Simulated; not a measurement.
A structure relaxed at PBE-D4/def2-SVP, charge 0, singlet:

```xyz
12

Al   -0.1781   -0.0261    0.0364
C     0.6884    1.6075    0.7133
H     0.0063    2.2496    1.3084
H     1.0832    2.2259   -0.1222
H     1.5615    1.3618    1.3560
C     0.7727   -1.3942   -1.0131
H     0.1187   -2.2314   -1.3342
H     1.6125   -1.8324   -0.4309
H     1.2264   -0.9549   -1.9281
N    -1.9153   -0.2794    0.3923
H    -2.5069    0.3581    0.9306
H    -2.4694   -1.0845    0.0914
```

(1) Give its formula, name or SMILES and point group.

(2) Summarise the bond lengths by kind (pairs closer than 1.2 times the sum of covalent radii, bridged metal pairs left out).

## Answers

(1) AlMe2(NH2) (C2H8AlN). Point group C2v (tolerance 0.1 Å).

(2) 2 × Al–C 1.97 Å; 1 × Al–N 1.79 Å; 6 × C–H 1.11 Å; 2 × H–N 1.02 Å.

Cost: the PBE-D4/def2-SVP relaxation behind this (12 atoms in its input) took 20 s of wall time on 4 threads of Arm Neoverse V2. The host was shared, and the program was a development build.
